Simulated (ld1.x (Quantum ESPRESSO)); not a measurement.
## Scattering properties, PAW potential for Eu (Z = 63)

| Property | Result |
| --- | --- |
| Element | Eu |
| Generator | ld1.x (Quantum ESPRESSO) 7.5 |
| Type | PAW |
| Functional | PBE |
| Relativity | scalar-relativistic |
| Frozen core | [Kr] 4d10 |
| Valence charge | 17 |
| Reference configuration | 4f7 5s2 5p6 5d0 6s2 6p0 |
| Partial waves | 5s (bound): rcut 2.15, rcutus 2.25 bohr; 6s (bound): rcut 2.15, rcutus 2.25 bohr; 5p (bound): rcut 2.90, rcutus 3.50 bohr; 6p (bound, empty): rcut 2.90, rcutus 3.50 bohr; 5d (bound, empty): rcut 3.00, rcutus 3.65 bohr; 5d channel at 1.95 Ry: rcut 3.00, rcutus 3.65 bohr; 4f (bound): rcut 0.60, rcutus 0.65 bohr; 4f channel at 1.55 Ry: rcut 0.60, rcutus 0.65 bohr |
| Local potential | all-electron potential smoothed inside 3.50 bohr (lloc = -1) |
| Core correction | Bessel-smoothed model core inside 0.70 bohr |
| Augmentation charge | BESSEL, radius 0.55 bohr |

The phase is arctan(r·u′/u) with u = r·R(r), unwrapped; energies in Ry, scanned from -5 to 5 Ry. A pole is an energy at which the radial function vanishes at the test radius. The pseudo phase is shifted by a multiple of π to meet the all-electron one at the reference energy, and phase errors are pseudo minus all-electron; the curves can meet again beyond the range given. Levels narrower than the energy grid can be missing from the lists of poles.

```json
{"channel": "s", "radius (bohr)": "3.96", "reference energy (Ry)": "-0.27", "poles, all-electron": "0.62, 4.56", "poles, pseudo": "0.62, 4.49", "unbroken range about the reference energy with phases within 0.05 rad": "the whole range", "phase error 1 Ry above the reference energy (rad)": "+0.000"}
{"channel": "p", "radius (bohr)": "3.96", "reference energy (Ry)": "-0.09", "poles, all-electron": "-1.73, 1.37", "poles, pseudo": "-1.73, 1.30", "unbroken range about the reference energy with phases within 0.05 rad": "below 2.1", "phase error 1 Ry above the reference energy (rad)": "-0.010"}
{"channel": "d", "radius (bohr)": "3.96", "reference energy (Ry)": "-0.11", "poles, all-electron": "0.16, 2.82", "poles, pseudo": "0.19, 3.01", "unbroken range about the reference energy with phases within 0.05 rad": "below 0.6", "phase error 1 Ry above the reference energy (rad)": "+0.097"}
{"channel": "f", "radius (bohr)": "3.96", "reference energy (Ry)": "-0.20", "poles, all-electron": "-0.18, 1.94", "poles, pseudo": "-0.18, 1.94", "unbroken range about the reference energy with phases within 0.05 rad": "below 2.9", "phase error 1 Ry above the reference energy (rad)": "+0.009"}
```

Phases in the f channel:

```
E (Ry)  all-electron  pseudo
 -5.00         1.462   1.462
 -4.74         1.459   1.459
 -4.48         1.456   1.456
 -4.22         1.453   1.453
 -3.96         1.449   1.449
 -3.70         1.446   1.446
 -3.44         1.441   1.441
 -3.18         1.437   1.437
 -2.92         1.432   1.432
 -2.66         1.426   1.426
 -2.40         1.419   1.419
 -2.14         1.412   1.412
 -1.88         1.403   1.403
 -1.62         1.393   1.393
 -1.36         1.380   1.381
 -1.10         1.365   1.365
 -0.84         1.345   1.345
 -0.58         1.316   1.317
 -0.32         1.259   1.260
 -0.06        -1.869  -1.869
  0.20        -1.970  -1.968
  0.46        -2.141  -2.139
  0.72        -2.615  -2.608
  0.98        -3.763  -3.757
  1.24        -4.356  -4.356
  1.50        -4.560  -4.560
  1.76        -4.663  -4.663
  2.02        -4.734  -4.733
  2.28        -4.796  -4.793
  2.54        -4.868  -4.861
  2.80        -4.982  -4.959
  3.06        -5.263  -5.164
  3.32        -6.458  -5.900
  3.58        -7.405  -7.178
  3.84        -7.628  -7.539
  4.10        -7.720  -7.666
  4.36        -7.772  -7.732
  4.62        -7.809  -7.774
  4.88        -7.838  -7.804
```

Timing: the run behind this took 1.9 s on one thread (processor not recorded).
